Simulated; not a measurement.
The numbers below are computed, except where a source is named.
All-electron atom: Fm XX in [Hg] 6p1 (not the ground configuration).

Level of theory: Dirac Kohn-Sham, PBE, spin-unpolarised, spherical densities, finite nucleus; open shells fill j = l - 1/2 first; Fermi nuclear charge, rms radius 5.89 fm (estimated from 0.836 A^(1/3) + 0.57 fm) (a radial shooting solver on a logarithmic mesh with Libxc functionals).

Energy parts (eV):
total: -946055.58
kinetic: 1218691.54
electron-nucleus: -2462931.89
Hartree: 312966.03
exchange-correlation: -14781.26

Orbitals (lengths in bohr, moments of r in powers of bohr):
| orbital | occ. | eigenvalue (eV) | <r> | <1/r> | small-component weight |
|---|---|---|---|---|---|
| 1s1/2 | 2 | -142563.6 | 0.01201 | 143.4 | 1.55e-01 |
| 2s1/2 | 2 | -27855.41 | 0.04948 | 37.02 | 3.72e-02 |
| 2p1/2 | 2 | -26994.66 | 0.03951 | 37.10 | 3.75e-02 |
| 2p3/2 | 4 | -21149.44 | 0.05089 | 25.12 | 3.05e-02 |
| 3s1/2 | 2 | -7533.986 | 0.1294 | 13.32 | 1.29e-02 |
| 3p1/2 | 2 | -7130.912 | 0.1208 | 13.26 | 1.29e-02 |
| 3p3/2 | 4 | -5754.456 | 0.1412 | 10.08 | 1.09e-02 |
| 3d3/2 | 4 | -5119.212 | 0.1211 | 9.978 | 1.07e-02 |
| 3d5/2 | 6 | -4854.806 | 0.1269 | 9.397 | 1.03e-02 |
| 4s1/2 | 2 | -2318.074 | 0.2787 | 5.729 | 4.87e-03 |
| 4p1/2 | 2 | -2129.845 | 0.2755 | 5.626 | 4.77e-03 |
| 4p3/2 | 4 | -1754.382 | 0.3140 | 4.537 | 3.98e-03 |
| 4d3/2 | 4 | -1456.969 | 0.3074 | 4.367 | 3.76e-03 |
| 4d5/2 | 6 | -1390.120 | 0.3183 | 4.162 | 3.58e-03 |
| 4f5/2 | 6 | -999.3004 | 0.3001 | 3.930 | 3.24e-03 |
| 4f7/2 | 8 | -980.6017 | 0.3053 | 3.853 | 3.17e-03 |
| 5s1/2 | 2 | -843.8040 | 0.5578 | 2.649 | 1.75e-03 |
| 5p1/2 | 2 | -764.4664 | 0.5714 | 2.549 | 1.66e-03 |
| 5p3/2 | 4 | -661.0033 | 0.6416 | 2.153 | 1.39e-03 |
| 5d3/2 | 4 | -541.3572 | 0.6809 | 1.979 | 1.22e-03 |
| 5d5/2 | 6 | -524.5388 | 0.7009 | 1.907 | 1.16e-03 |
| 5f5/2 | 0 | -382.2822 | 0.7862 | 1.635 | 8.94e-04 |
| 5f7/2 | 0 | -378.4919 | 0.7955 | 1.613 | 8.78e-04 |
| 6s1/2 | 2 | -403.4091 | 1.029 | 1.370 | 6.97e-04 |
| 6p1/2 | 1 | -370.6976 | 1.072 | 1.307 | 6.52e-04 |
| 6p3/2 | 0 | -336.4065 | 1.176 | 1.155 | 5.71e-04 |
| 7s1/2 | 0 | -239.8684 | 1.669 | 0.8383 | 3.65e-04 |

The highest occupied level is 6p1/2 at -370.70 eV. The configuration is held as typed, so some empty levels lie below it. The electron density at the nucleus is 1.218e+07 e/bohr^3.

Time and hardware: the run behind this took 0.17 s of wall time on one thread (processor not recorded).
